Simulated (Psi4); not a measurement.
H2N, charge -1, singlet, geometry from GFN2-xTB (a state made from the parent by changing its charge) (a gas-phase anion, which may not be bound at this level).

Input for Psi4:
```
memory 2 GB

molecule {
-1 1
N     0.00830871    0.14420838    0.03600876
H    -0.83900747   -0.45692595   -0.13059056
H     0.78084648   -0.55253269   -0.12147079
}

set {
  basis def2-svpd
  freeze_core true
  mp2_type conv
  scf_type pk
  puream true
  d_convergence 1e-8
}

energy('mp2')
print_variables()
```

Estimate the MP2 correlation energy that Psi4 1.11 with MP2/def2-SVPD returns for this input.

-0.2159 Eh

Predict the number of basis functions from MP2/def2-SVPD.

36

What is the computed nuclear repulsion energy (MP2/def2-SVPD)?

7.3673 Eh

Estimate the total energy that MP2/def2-SVPD returns for this input.

-55.6911 Eh

A gas-phase anion may not be bound at this level; its values then depend on the basis.
